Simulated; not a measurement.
Species: Ds I. Configuration: [Rn] 5f14 6d9 7s1 (a chosen configuration; the ground configuration is not known).

Calculated with a radial shooting solver on a logarithmic mesh with Libxc functionals: scalar-relativistic Kohn-Sham, LDA (Slater exchange, Perdew-Wang correlation), spin-polarised, spherical densities, point nucleus; open shells are filled with parallel spins first (spin-orbit coupling, left out, can overturn this in heavy ions).

Energy parts (hartree):
total: -44780.0044
kinetic: 59283.1767
electron-nucleus: -119453.2530
Hartree: 16029.9135
exchange-correlation: -639.8417

Orbitals (lengths in bohr, moments of r in powers of bohr; r(max) is where P^2 peaks; r(90%) holds 90 % of the orbital's charge):
| orbital | occ. | eigenvalue (hartree) | r(max) | r(90%) |
|---|---|---|---|---|
| 1s up | 1 | -6765.403 | 0.005471 | 0.0192 |
| 1s down | 1 | -6765.402 | 0.005471 | 0.0192 |
| 2s up | 1 | -1365.152 | 0.03533 | 0.0671 |
| 2s down | 1 | -1365.151 | 0.03533 | 0.0671 |
| 2p up | 3 | -1031.767 | 0.03266 | 0.0701 |
| 2p down | 3 | -1031.766 | 0.03266 | 0.0701 |
| 3s up | 1 | -363.5486 | 0.1022 | 0.163 |
| 3s down | 1 | -363.5478 | 0.1022 | 0.163 |
| 3p up | 3 | -274.5686 | 0.1106 | 0.180 |
| 3p down | 3 | -274.5678 | 0.1106 | 0.180 |
| 3d up | 5 | -219.9160 | 0.09152 | 0.171 |
| 3d down | 5 | -219.9149 | 0.09152 | 0.171 |
| 4s up | 1 | -102.4946 | 0.2266 | 0.338 |
| 4s down | 1 | -102.4933 | 0.2266 | 0.338 |
| 4p up | 3 | -73.76021 | 0.2533 | 0.382 |
| 4p down | 3 | -73.75891 | 0.2533 | 0.382 |
| 4d up | 5 | -52.96791 | 0.2560 | 0.402 |
| 4d down | 5 | -52.96646 | 0.2560 | 0.402 |
| 4f up | 7 | -33.34782 | 0.2159 | 0.396 |
| 4f down | 7 | -33.34645 | 0.2159 | 0.396 |
| 5s up | 1 | -25.92860 | 0.4526 | 0.658 |
| 5s down | 1 | -25.92605 | 0.4526 | 0.658 |
| 5p up | 3 | -16.41654 | 0.5186 | 0.767 |
| 5p down | 3 | -16.41393 | 0.5186 | 0.767 |
| 5d up | 5 | -8.91616 | 0.5716 | 0.885 |
| 5d down | 5 | -8.91311 | 0.5716 | 0.885 |
| 5f up | 7 | -2.05013 | 0.6401 | 1.14 |
| 5f down | 7 | -2.04478 | 0.6400 | 1.14 |
| 6s up | 1 | -4.40841 | 0.9069 | 1.37 |
| 6s down | 1 | -4.39866 | 0.9066 | 1.37 |
| 6p up | 3 | -1.95352 | 1.109 | 1.76 |
| 6p down | 3 | -1.93565 | 1.108 | 1.76 |
| 6d up | 5 | -0.23054 | 1.498 | 3.02 |
| 6d down | 4 | -0.20139 | 1.491 | 3.04 |
| 7s up | 1 | -0.32163 | 2.207 | 3.85 |
| 7s down | 0 | -0.29062 | 2.211 | 3.93 |

The highest occupied level is 6d down at -5.480 eV. The configuration is held as typed, so some empty levels lie below it. The density falls to 0.001 e/bohr^3 at r = 4.43 bohr. Spin moment in Bohr magnetons: 2. Summed over all electrons, <r^2> = 79.34 bohr^2, which gives a Langevin (diamagnetic) susceptibility term of -62.8 x 10^-6 cm^3/mol.

Run time: the run behind this took 0.55 s of wall time on one thread (processor not recorded).
